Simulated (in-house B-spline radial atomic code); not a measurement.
A calculation on U7+: its settings, and results tabulated from the run. Computed with a radial B-spline atomic code at the basis-set limit: Dirac-Kohn-Sham RPBE, spherical fractional occupations, Fermi nucleus of rms radius 5.8571 fm.

Command:
```bash
python run_scf.py task.json out
```
Settings (nuclear radius in fm, mass in u):
```
Z                92
configuration    [Xe] 4f14 5d10 6s2 6p5
hamiltonian      dirac
method           rpbe,pbe
spin_polarised   False
nucleus          fermi
rms_radius       5.8571
atomic_mass      238.05079
speed_of_light   137.035999084
```

Output (hartree, bohr):
```
 radial grid: 67 intervals, B-splines of order 8, outer radius 24.9351 bohr

 iter        energy (Eh)    residual
    1      -28042.458607    1.53e+00
    2      -28052.716031    4.39e-01
    3      -28055.371173    1.02e-01
    4      -28055.537197    3.35e-02
    5      -28055.553318    1.21e-02
    6      -28055.555688    1.78e-03
    7      -28055.555730    6.01e-04
    8      -28055.555735    1.01e-05
    9      -28055.555735    3.98e-07

 total energy                    -28055.55574
 kinetic                           34309.0500
 electron-nucleus                 -72067.0329
 Hartree                           10178.2055
 exchange-correlation               -475.7784

 first-order corrections (not in the total)
   Gaunt                            42.0806
   retardation                      -4.4388
   frequency dependence             -0.9935
   self-energy                      33.9400
   Uehling                          -8.4594
   Wichmann-Kroll                    0.4503
   recoil                            0.0368

 orbital      occ     eigenvalue          <r>       <r^2>       <1/r>       r_max    small
 1s1/2      2.000     -4253.3877    0.0136607 0.000262126      122.43     0.00813  1.27e-01
 2s1/2      2.000      -797.2152    0.0565537  0.00386059     30.9632     0.04857  3.00e-02
 2p1/2      2.000      -769.6232    0.0457684   0.0026571      30.947     0.03465  3.02e-02
 2p3/2      4.000      -629.0115    0.0559952    0.003822     22.7866     0.04358  2.55e-02
 3s1/2      2.000      -203.8204     0.147222   0.0249647     11.2711      0.1371  1.03e-02
 3p1/2      2.000      -191.0988     0.138245   0.0224092     11.1862      0.1268  1.03e-02
 3p3/2      4.000      -158.7022     0.156641   0.0285311     9.03033      0.1446  8.89e-03
 3d3/2      4.000      -138.2677     0.135073    0.021411     8.93322      0.1112  8.79e-03
 3d5/2      6.000      -131.6929     0.140507     0.02304     8.49772      0.1159  8.44e-03
 4s1/2      2.000       -54.4636     0.320056    0.115781     4.83235      0.3051  3.74e-03
 4p1/2      2.000       -48.6973     0.318266    0.115418      4.7251      0.3009  3.64e-03
 4p3/2      4.000       -40.2474     0.354703    0.142923     3.98423      0.3353  3.11e-03
 4d3/2      4.000       -30.9871     0.351486    0.142387     3.80405      0.3231  2.90e-03
 4d5/2      6.000       -29.4318     0.362416    0.151144     3.65128       0.333  2.77e-03
 5s1/2      2.000       -14.6875     0.666154     0.49587     2.14825       0.634  1.20e-03
 5p1/2      2.000       -12.4375      0.69204     0.53739     2.03969       0.652  1.11e-03
 5p3/2      4.000       -10.4184     0.768392    0.661856     1.76988      0.7227  9.38e-04
 4f5/2      6.000       -17.2705     0.351696    0.144912     3.38481      0.2833  2.43e-03
 4f7/2      8.000       -16.8649     0.357098    0.149249     3.32741      0.2876  2.38e-03
 5d3/2      4.000        -7.0827     0.853386    0.824438     1.55905      0.7791  7.56e-04
 5d5/2      6.000        -6.7750     0.878944    0.874264     1.50444      0.8017  7.19e-04
 6s1/2      2.000        -4.7178      1.38105     2.11619    0.972666        1.31  3.46e-04
 6p1/2      1.667        -3.9826      1.49129     2.47222    0.892694       1.404  2.99e-04
 6p3/2      3.333        -3.5376      1.64233     2.99483    0.794896       1.551  2.54e-04
```

Run time, properties included: 1.5 s on 1 thread of Intel(R) Xeon(R) 6975P-C (shared host).

For the Dirac Hamiltonian the kinetic term is c α·p + (β - 1)c².
